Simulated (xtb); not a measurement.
xtb input:

```bash
xtb mol.xyz --gfn 1 --sp --chrg 1 --uhf 1
```
mol.xyz:
```
2

Ag    -0.00000000    -0.00000000    -1.43375140
I      0.00000000     0.00000000     1.27143992
```

Predict the final energy.

-7.25510 Eh (GFN1-xTB).
